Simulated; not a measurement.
Results of a calculation; reference values are marked as such.
All-electron atom: Ts I in [Rn] 5f14 6d10 7s2 7p5 (a chosen configuration; the ground configuration is not known). Code: a radial shooting solver on a logarithmic mesh with Libxc functionals. Model: scalar-relativistic Kohn-Sham, LDA (Slater exchange, Perdew-Wang correlation), spin-polarised, spherical densities, point nucleus; open shells are filled with parallel spins first (spin-orbit coupling, left out, can overturn this in heavy ions).

Normalised radial functions P(r) = r R(r), r in bohr:

```
   r/bohr * 7p up (the largest magnitude, 0.678, reaches the edge; | marks zero)
0.0005919                             *
0.0008086                             *
 0.001114                             *
 0.001533                             *
 0.002095                             *
 0.002885                             *
 0.003973                             |*
 0.005428                             |*
 0.007475                             | *
  0.01029                             | *
  0.01406                             |  *
  0.01937                             |  *
  0.02646                             |  *
  0.03644                             |*
  0.05018                           * |
  0.06855                         *   |
   0.0944                         *   |
     0.13                             | *
   0.1776                             |     *
   0.2446                             | *
   0.3368                      *      |
   0.4601                      *      |
   0.6337                             |     *
   0.8727                             |            *
    1.192                             |*
    1.642           *                 |
    2.261  *                          |
    3.089      *                      |
    4.254                *            |
    5.858                        *    |
    8.003                            *|
```

7p up: eigenvalue -6.543 eV, 5 radial nodes at r = 0.0425, 0.120, 0.266, 0.549, 1.22 bohr, <r> = 2.84 bohr, 90 % of the charge inside 4.22 bohr.

Timing: the calculation behind this needed 0.32 s of wall time on one thread (processor not recorded).
